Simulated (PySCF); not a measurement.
## Static response to an electric field

Compound: C4H9NOSi2.
Cartesian coordinates in Å at the PBE0-D3(BJ)/def2-SVP level; atoms count from 1:
```
atom  x, y, z in Å
N1    -3.8428    0.9481    2.2378
C2    -3.2884    0.6011    1.2817
C3    -2.5471    0.1656    0.1053
C4    -1.4090    1.1254   -0.3618
Si5   -0.5203   -0.4322   -0.9612
O6     1.1015   -0.6072   -0.7193
Si7    2.3826   -0.4121    0.3219
C8    -1.7501   -1.1646    0.2724
H9    -3.2755    0.0480   -0.7147
H10   -0.8966    1.5565    0.5134
H11   -1.7137    1.9401   -1.0318
H12   -0.7945   -0.7837   -2.3817
H13    3.6423   -0.6325   -0.4396
H14    2.3710    0.9697    0.8905
H15    2.2859   -1.3987    1.4384
H16   -1.3038   -1.2095    1.2793
H17   -2.3127   -2.0902    0.0934
```

Level: wB97X-D/def2-SVPD (PySCF), static field, nuclei fixed, core orbitals frozen in the response. The polarisability tensor in these axes (au):

```
x   114.77  -6.92 -12.11
y    -6.92  90.53   4.90
z   -12.11   4.90  99.59
```

**Question.** Diagonalise the tensor; give its mean and Δα, where Δα² is half the sum of the squared differences of the eigenvalues.

**Answer.** Principal values 88.20, 93.06 and 123.62 au; mean 101.63 au = 15.06 Å³ = 16.76 × 10⁻⁴⁰ C²·m²/J; Δα = 33.26 au (33 % of the mean).

**Question.** What is the dipole moment, and where does it point?

**Answer.** (2.43, -1.09, -2.79) D, 3.85 D in size, pointing from the negative to the positive side. Measured along this direction, the outermost atoms are N1 at the negative end and H13 at the positive end.

**Question.** Find the Langevin capture rate constant for H3+ (3.023 u) meeting this molecule (143.022 u), k = 2.342 × 10⁻⁹ cm³/s × √(α in Å³ / reduced mass in u).

**Answer.** The reduced mass is 2.96 u, so k = 5.28 × 10⁻⁹ cm³/s. The formula leaves out the permanent dipole, which adds to the capture rate.

**Question.** What are the principal values of the traceless quadrupole moment, Θ = ½Σq(3rr − r²1), about the centre of nuclear charge?

**Answer.** -27.45, 11.46, 15.99 D·Å. The values depend on the origin, since the dipole doesn't vanish. The electronic extent ⟨r²⟩ about the same centre is 1833 bohr², a root-mean-square distance of 2.60 Å for the 76 electrons.

**Question.** Directions of the eigenvectors, and the extent of the frame along each?

**Answer.** Largest value along (0.84, -0.25, -0.48), where the nuclei span 7.98 Å; middle along (0.52, 0.18, 0.83), 4.70 Å; least along (0.12, 0.95, -0.28), 4.23 Å. The response follows the extents in order.

**Question.** Form Σ f/ω² (atomic units) for the 6 lowest TDDFT singlets, given as eV and f, and set it beside the mean polarisability, which is this sum over all singlets: 7.43, 0.0006; 7.48, 0.0001; 7.51, 0.0010; 7.69, 0.0001; 7.76, 0.0335; 8.03, 0.0002.

**Answer.** They add up to 0.44 au, 0.4 % of the 101.63 au; the largest single term is 0.41 au, from the state at 7.76 eV. Terms in order: 0.01, 0.00, 0.01, 0.00, 0.41, 0.00 au. Higher excitations give the rest. The strengths listed sum to 0.036.

**Question.** What depolarisation ratio follows for Rayleigh scattering of linearly polarised light, taking the static tensor?

**Answer.** ρ = 3Δα²/(45ᾱ² + 4Δα²) = 3318.4/(464776 + 4424.5) = 0.00707.

One conformer (not necessarily the lowest) at the PBE0-D3(BJ)/def2-SVP geometry, without solvent, vibrations or thermal averaging.

The run behind these numbers computed excited states as well. The run took 94 s (with the writing of density and orbital grids) on an Arm Neoverse V1 with one thread (shared host).
